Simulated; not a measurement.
Born–Oppenheimer molecular dynamics of H9NOSi3 (14 atoms, charge 0, multiplicity 1). It goes on from the last frame of an earlier run, with new velocities.

Theory: RKS LDA/6-31G.

| Item | Value |
| --- | --- |
| ensemble | NVT, Langevin thermostat |
| time step | 0.5 fs |
| steps asked | 150 |
| set temperature | 500 K |
| friction | 0.02 /fs |
| seed | 10636 |

Frames 1 fs apart, positions in Å, forces in eV/Å.

Velocities at 20.0 fs (Å/ps):

```
N 0.85 2.56 5.94
Si 3.75 -4.75 2.53
O 2.62 4.88 -0.17
Si 2.01 -1.23 -0.54
Si -4.49 -0.37 2.64
H -14.80 9.29 -2.03
H -36.55 -37.32 21.40
H -31.22 -19.43 -12.61
H -18.79 8.59 6.21
H 1.15 -32.21 -3.19
H 3.43 -12.06 -31.24
H -14.37 -16.53 5.52
H -19.79 8.00 -1.01
H -6.76 1.31 -6.82
```

```xyz
14
Properties=species:S:1:pos:R:3:forces:R:3 time_fs=20.0 energy_less_start_eV=0.415 T=344
N -1.546 1.967 0.601 -1.12 -1.45 1.29
Si -1.062 0.243 0.734 -1.38 0.78 -0.70
O 0.087 0.151 1.999 -0.13 -0.52 1.66
Si -0.041 -0.174 -1.270 0.00 -0.42 -0.91
Si 1.813 -1.597 -0.922 0.37 -0.68 0.09
H -0.781 2.543 0.278 -0.02 0.87 0.00
H -2.192 2.288 1.373 0.90 0.28 -1.26
H -2.343 -0.608 0.956 0.39 0.29 0.16
H -0.328 0.242 2.920 0.78 -0.13 -0.81
H 0.600 1.177 -1.580 -0.19 -0.01 -0.23
H -1.078 -0.639 -2.423 0.92 0.43 0.98
H 3.096 -1.046 -1.643 -0.59 -0.20 0.50
H 2.043 -1.829 0.646 -0.10 0.21 -1.19
H 1.534 -2.975 -1.617 0.15 0.54 0.43
14
Properties=species:S:1:pos:R:3:forces:R:3 time_fs=21.0 energy_less_start_eV=0.521 T=291
N -1.546 1.969 0.608 -1.47 -1.77 1.55
Si -1.059 0.238 0.736 -1.73 0.76 -0.85
O 0.090 0.156 2.000 -0.27 -0.52 2.05
Si -0.039 -0.175 -1.270 -0.26 -0.81 -0.98
Si 1.808 -1.598 -0.920 0.18 -0.75 0.08
H -0.795 2.557 0.276 -0.02 0.93 0.07
H -2.219 2.251 1.387 1.21 0.40 -1.55
H -2.372 -0.627 0.943 0.75 0.51 0.14
H -0.341 0.254 2.925 0.96 -0.17 -1.12
H 0.598 1.148 -1.584 -0.03 0.36 -0.31
H -1.071 -0.653 -2.447 1.00 0.49 1.13
H 3.080 -1.063 -1.634 -0.40 -0.10 0.41
H 2.022 -1.820 0.640 -0.05 0.16 -1.08
H 1.525 -2.969 -1.623 0.14 0.50 0.45
14
Properties=species:S:1:pos:R:3:forces:R:3 time_fs=22.0 energy_less_start_eV=0.555 T=289
N -1.547 1.972 0.618 -1.12 -2.03 1.24
Si -1.056 0.234 0.738 -1.92 0.79 -0.97
O 0.093 0.160 2.002 -0.30 -0.54 2.06
Si -0.037 -0.176 -1.273 -0.42 -1.10 -0.91
Si 1.803 -1.599 -0.918 -0.01 -0.70 0.01
H -0.809 2.578 0.270 -0.28 0.72 0.24
H -2.233 2.212 1.387 1.06 0.70 -1.34
H -2.396 -0.646 0.933 1.01 0.68 0.14
H -0.342 0.262 2.926 0.98 -0.17 -1.11
H 0.597 1.125 -1.590 0.10 0.67 -0.37
H -1.061 -0.662 -2.455 0.98 0.50 1.15
H 3.064 -1.080 -1.623 -0.19 0.01 0.30
H 2.003 -1.804 0.626 0.00 0.09 -0.85
H 1.520 -2.956 -1.626 0.11 0.37 0.42
14
Properties=species:S:1:pos:R:3:forces:R:3 time_fs=23.0 energy_less_start_eV=0.523 T=312
N -1.549 1.974 0.628 -0.24 -2.06 0.49
Si -1.055 0.229 0.740 -1.93 0.90 -1.07
O 0.095 0.163 2.007 -0.15 -0.62 1.52
Si -0.036 -0.178 -1.275 -0.48 -1.31 -0.74
Si 1.798 -1.601 -0.916 -0.22 -0.56 -0.14
H -0.826 2.608 0.264 -0.68 0.28 0.46
H -2.235 2.181 1.377 0.52 1.02 -0.77
H -2.413 -0.656 0.928 1.15 0.77 0.15
H -0.335 0.266 2.915 0.77 -0.11 -0.60
H 0.597 1.103 -1.604 0.21 0.95 -0.42
H -1.042 -0.666 -2.449 0.86 0.46 1.06
H 3.051 -1.089 -1.602 0.03 0.11 0.17
H 1.981 -1.785 0.604 0.06 0.00 -0.48
H 1.514 -2.938 -1.630 0.08 0.18 0.36
14
Properties=species:S:1:pos:R:3:forces:R:3 time_fs=24.0 energy_less_start_eV=0.477 T=287
N -1.552 1.974 0.637 0.72 -2.04 -0.37
Si -1.053 0.226 0.742 -1.82 1.04 -1.14
O 0.097 0.168 2.010 0.18 -0.74 0.56
Si -0.034 -0.179 -1.279 -0.38 -1.28 -0.48
Si 1.794 -1.601 -0.914 -0.42 -0.35 -0.44
H -0.848 2.637 0.261 -0.93 -0.11 0.60
H -2.233 2.163 1.360 -0.22 1.26 -0.01
H -2.415 -0.659 0.927 1.18 0.78 0.17
H -0.319 0.268 2.898 0.38 0.00 0.33
H 0.598 1.091 -1.621 0.26 1.06 -0.42
H -1.017 -0.659 -2.434 0.64 0.35 0.84
H 3.042 -1.094 -1.576 0.24 0.20 0.02
H 1.960 -1.765 0.572 0.12 -0.11 0.09
H 1.507 -2.918 -1.627 0.05 -0.06 0.26
14
Properties=species:S:1:pos:R:3:forces:R:3 time_fs=25.0 energy_less_start_eV=0.456 T=322
N -1.556 1.972 0.645 1.22 -2.05 -0.88
Si -1.054 0.224 0.743 -1.61 1.20 -1.10
O 0.099 0.172 2.014 0.56 -0.89 -0.65
Si -0.033 -0.181 -1.282 -0.07 -1.00 -0.15
Si 1.790 -1.602 -0.912 -0.54 -0.05 -0.89
H -0.882 2.664 0.263 -0.87 -0.29 0.56
H -2.237 2.157 1.347 -0.82 1.35 0.54
H -2.412 -0.656 0.920 1.13 0.74 0.19
H -0.292 0.272 2.886 -0.11 0.12 1.41
H 0.602 1.091 -1.635 0.22 0.98 -0.37
H -0.988 -0.646 -2.413 0.32 0.19 0.49
H 3.039 -1.097 -1.549 0.38 0.27 -0.09
H 1.946 -1.748 0.537 0.18 -0.22 0.81
H 1.503 -2.896 -1.623 0.00 -0.35 0.12
14
Properties=species:S:1:pos:R:3:forces:R:3 time_fs=26.0 energy_less_start_eV=0.427 T=342
N -1.559 1.969 0.652 1.01 -1.94 -0.74
Si -1.055 0.221 0.742 -1.31 1.44 -0.97
O 0.101 0.175 2.017 0.66 -0.97 -1.28
Si -0.031 -0.182 -1.286 0.41 -0.56 0.31
Si 1.786 -1.602 -0.911 -0.60 0.24 -1.21
H -0.922 2.691 0.275 -0.64 -0.35 0.42
H -2.251 2.164 1.340 -0.84 1.19 0.52
H -2.403 -0.642 0.915 0.98 0.63 0.22
H -0.263 0.279 2.890 -0.33 0.19 1.84
H 0.609 1.096 -1.650 0.13 0.80 -0.29
H -0.953 -0.633 -2.386 -0.14 -0.04 -0.02
H 3.042 -1.104 -1.520 0.49 0.32 -0.19
H 1.939 -1.726 0.513 0.21 -0.31 1.39
H 1.497 -2.876 -1.620 -0.04 -0.64 -0.01
14
Properties=species:S:1:pos:R:3:forces:R:3 time_fs=27.0 energy_less_start_eV=0.374 T=377
N -1.561 1.965 0.657 0.40 -1.71 -0.27
Si -1.058 0.218 0.741 -0.90 1.78 -0.77
O 0.103 0.177 2.019 0.34 -0.92 -0.70
Si -0.031 -0.184 -1.290 0.98 -0.07 0.82
Si 1.782 -1.602 -0.910 -0.54 0.53 -1.32
H -0.965 2.717 0.289 -0.33 -0.35 0.22
H -2.275 2.178 1.333 -0.54 0.87 0.21
H -2.384 -0.617 0.912 0.68 0.40 0.26
H -0.239 0.293 2.915 -0.10 0.12 1.02
H 0.615 1.102 -1.669 0.02 0.59 -0.20
H -0.916 -0.623 -2.367 -0.64 -0.29 -0.59
H 3.049 -1.101 -1.491 0.49 0.31 -0.25
H 1.936 -1.708 0.502 0.22 -0.36 1.72
H 1.489 -2.860 -1.611 -0.08 -0.91 -0.15
14
Properties=species:S:1:pos:R:3:forces:R:3 time_fs=28.0 energy_less_start_eV=0.357 T=379
N -1.563 1.960 0.663 -0.31 -1.46 0.23
Si -1.061 0.214 0.740 -0.37 2.19 -0.54
O 0.107 0.178 2.022 -0.04 -0.80 0.22
Si -0.029 -0.186 -1.292 1.43 0.43 1.15
Si 1.778 -1.603 -0.910 -0.42 0.68 -1.27
H -1.013 2.741 0.304 0.04 -0.27 -0.02
H -2.299 2.196 1.326 -0.19 0.47 -0.11
H -2.360 -0.587 0.908 0.24 0.09 0.32
H -0.213 0.309 2.949 0.18 -0.02 -0.17
H 0.624 1.113 -1.690 -0.11 0.30 -0.07
H -0.886 -0.612 -2.361 -1.01 -0.48 -1.02
H 3.055 -1.091 -1.461 0.45 0.27 -0.29
H 1.935 -1.694 0.499 0.19 -0.38 1.81
H 1.479 -2.856 -1.601 -0.07 -1.03 -0.22
14
Properties=species:S:1:pos:R:3:forces:R:3 time_fs=29.0 energy_less_start_eV=0.381 T=349
N -1.566 1.956 0.668 -0.88 -1.17 0.58
Si -1.063 0.212 0.738 0.23 2.62 -0.34
O 0.111 0.179 2.024 -0.30 -0.68 0.96
Si -0.027 -0.188 -1.294 1.61 0.80 1.22
Si 1.773 -1.604 -0.910 -0.30 0.74 -0.89
H -1.056 2.761 0.316 0.33 -0.23 -0.22
H -2.326 2.216 1.312 0.11 0.09 -0.33
H -2.336 -0.558 0.903 -0.28 -0.26 0.39
H -0.184 0.327 2.982 0.34 -0.16 -1.16
H 0.627 1.127 -1.709 -0.21 0.04 0.04
H -0.865 -0.610 -2.368 -1.16 -0.56 -1.17
H 3.058 -1.077 -1.428 0.45 0.25 -0.35
H 1.940 -1.683 0.511 0.11 -0.38 1.54
H 1.474 -2.857 -1.594 -0.06 -1.09 -0.26
14
Properties=species:S:1:pos:R:3:forces:R:3 time_fs=30.0 energy_less_start_eV=0.405 T=308
N -1.570 1.952 0.671 -1.04 -0.65 0.59
Si -1.066 0.210 0.738 0.83 3.01 -0.20
O 0.115 0.181 2.026 -0.40 -0.60 1.35
Si -0.023 -0.191 -1.296 1.51 0.97 1.04
Si 1.768 -1.606 -0.910 -0.12 0.63 -0.40
H -1.090 2.783 0.323 0.41 -0.50 -0.25
H -2.350 2.235 1.290 0.22 -0.20 -0.35
H -2.313 -0.536 0.896 -0.82 -0.61 0.47
H -0.153 0.340 3.006 0.36 -0.26 -1.77
H 0.629 1.138 -1.722 -0.29 -0.15 0.11
H -0.856 -0.615 -2.385 -1.05 -0.50 -1.02
H 3.062 -1.059 -1.400 0.37 0.17 -0.37
H 1.948 -1.677 0.536 0.01 -0.36 1.01
H 1.466 -2.868 -1.591 0.01 -0.95 -0.20
14
Properties=species:S:1:pos:R:3:forces:R:3 time_fs=31.0 energy_less_start_eV=0.400 T=311
N -1.574 1.948 0.674 -1.08 -0.02 0.48
Si -1.068 0.210 0.736 1.31 3.25 -0.04
O 0.119 0.182 2.027 -0.39 -0.61 1.18
Si -0.018 -0.192 -1.299 1.21 1.02 0.62
Si 1.765 -1.608 -0.911 0.09 0.37 0.13
H -1.117 2.803 0.326 0.43 -0.87 -0.21
H -2.373 2.253 1.262 0.26 -0.46 -0.31
H -2.300 -0.521 0.894 -1.20 -0.84 0.52
H -0.115 0.347 3.014 0.23 -0.27 -1.81
H 0.634 1.151 -1.734 -0.36 -0.34 0.17
H -0.858 -0.629 -2.409 -0.74 -0.34 -0.62
H 3.068 -1.043 -1.383 0.24 0.08 -0.35
H 1.959 -1.673 0.572 -0.11 -0.33 0.31
H 1.460 -2.889 -1.593 0.10 -0.64 -0.06
```

Of the whole run (75 fs, mean temperature of the second half 469 K): A run of 0.075 ps of so small a system gives no equilibrium averages. Limits of this set-up: no polarisation functions.

Time of the run: 9.4 min on 1 thread of Arm Neoverse V1, with other jobs on the host, peak memory 0.13 GiB.
